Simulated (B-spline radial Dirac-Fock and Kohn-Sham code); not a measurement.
**Binding energies of Am⁺**

System: Am⁺, configuration [Rn] 5f7 7p1 (not the ground configuration); nuclear rms radius 5.9048 fm (A = 243).

These are calculated numbers from a radial B-spline solver; the model is multi-electron Dirac-Fock with separately optimised hole states, Breit and Lamb-shift corrections added in first order. No correlation. Energies are counted from the vacuum level.

All terms are in eV, carry their sign (relaxation lowers the binding energy) and add up to the binding energy; ⟨r⟩ is the mean radius of the orbital in the initial state.

```tsv
subshell	−ε (Koopmans)	relaxation	Gaunt	retardation	QED	binding energy	⟨r⟩ (bohr)
K (1s)	125915.4	-109.64	-594.81	57.75	-287.48	124981.2	0.013
L1 (2s)	24007.4	-66.59	-73.53	5.78	-48.58	23824.5	0.054
L2 (2p1/2)	23151.3	-72.63	-123.70	11.50	-4.57	22961.9	0.043
L3 (2p3/2)	18652.0	-65.93	-77.03	18.68	-6.52	18521.2	0.054
M1 (3s)	6215.4	-38.97	-14.75	1.17	-11.42	6151.4	0.140
M2 (3p1/2)	5825.7	-40.65	-24.74	1.86	-1.43	5760.7	0.131
M3 (3p3/2)	4770.0	-36.93	-14.90	3.82	-1.78	4720.2	0.150
M4 (3d3/2)	4160.5	-40.77	-11.04	1.09	0.77	4110.5	0.130
M5 (3d5/2)	3951.7	-39.57	-7.76	1.19	0.25	3905.8	0.135
N1 (4s)	1664.9	-19.50	-3.44	0.28	-3.07	1639.2	0.304
N2 (4p1/2)	1486.2	-19.70	-5.88	0.42	-0.32	1460.8	0.302
N3 (4p3/2)	1203.1	-17.73	-3.18	0.92	-0.42	1182.7	0.337
N4 (4d3/2)	919.0	-18.08	-1.85	0.15	0.22	899.4	0.333
N5 (4d5/2)	867.1	-17.51	-1.06	0.18	0.10	848.8	0.344
N6 (4f5/2)	492.4	-18.48	0.04	-0.10	0.21	474.1	0.331
N7 (4f7/2)	478.7	-18.17	0.39	-0.09	0.16	461.0	0.336
O1 (5s)	394.6	-8.97	-0.77	0.05	-0.77	384.2	0.631
O2 (5p1/2)	321.3	-8.62	-1.28	0.08	-0.06	311.4	0.654
O3 (5p3/2)	252.2	-7.49	-0.61	0.20	-0.08	244.2	0.730
O4 (5d3/2)	141.6	-6.54	-0.22	0.01	0.06	134.9	0.813
O5 (5d5/2)	131.0	-6.19	-0.07	0.02	0.03	124.8	0.841
O6,7 (5f)	16.08	-3.21	0.11	-0.02	0.03	12.99	1.326
P1 (6s)	68.84	-2.31	-0.14	0.01	-0.16	66.24	1.414
P2 (6p1/2)	45.36	-1.99	-0.20	0.01	-0.01	43.17	1.564
P3 (6p3/2)	33.58	-1.46	-0.08	0.03	-0.01	32.07	1.807
Q2,3 (7p)	7.42	-0.01	-0.01	0.00	0.00	7.41	5.480
```

For the deepest level, K (1s), the Breit terms make up -0.430 % of the binding energy, QED -0.230 % and orbital relaxation -0.088 %.

Spin-orbit splittings: 2p 4440.7 eV, 3p 1040.5 eV, 3d 204.7 eV, 4p 278.0 eV, 4d 50.59 eV, 4f 13.09 eV, 5p 67.20 eV, 5d 10.11 eV.
